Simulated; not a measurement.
Problem. These are the eigenvalues of the occupied orbitals of an atom or ion with whole-number occupations (eV). All-electron calculation, scalar-relativistic Kohn-Sham, PBEsol, spin-polarised, spherical densities, finite nucleus; Fermi nuclear charge, rms radius of each element as measured or else 0.836 A^(1/3) + 0.57 fm. Program: a radial shooting solver on a logarithmic mesh with Libxc functionals.

1s down: -109879.3
1s up: -109879.2
2s up: -20382.21
2s down: -20382.19
2p up: -17072.90
2p down: -17072.88
3s up: -5111.801
3s down: -5111.729
3p up: -4187.250
3p down: -4187.176
3d up: -3354.392
3d down: -3354.329
4s up: -1288.028
4s down: -1287.968
4p up: -985.5332
4p down: -985.4810
4d up: -670.8394
4d down: -670.7819
4f up: -333.8064
4f down: -333.7248
5s up: -287.3501
5s down: -287.0723
5p up: -195.1601
5p down: -194.7979
5d up: -95.8351
5d down: -95.3621
6s up: -52.3849
6s down: -51.6073
6p up: -30.5233
6p down: -29.6047
6d up: -10.3902
5f up: -10.1963
7d up: -3.5835

Which element is it, and in what charge state? The configuration may be excited. Open shells, if any, are filled with parallel spins first.

Solution. Z = 90, thorium, charge +1: Th+ in [Rn] 5f1 6d1 7d1. The list shows which subshells hold electrons but not how many an open one holds; the 1s level, -4038 hartree, gives Z - s = 89.9 by -(Z - s)^2/2, which with screening and relativity narrows Z to a few neighbours, and the depths of the outer levels then fix element, charge and occupations together.

Cost: the run behind this took 0.37 s on one thread (processor not recorded).
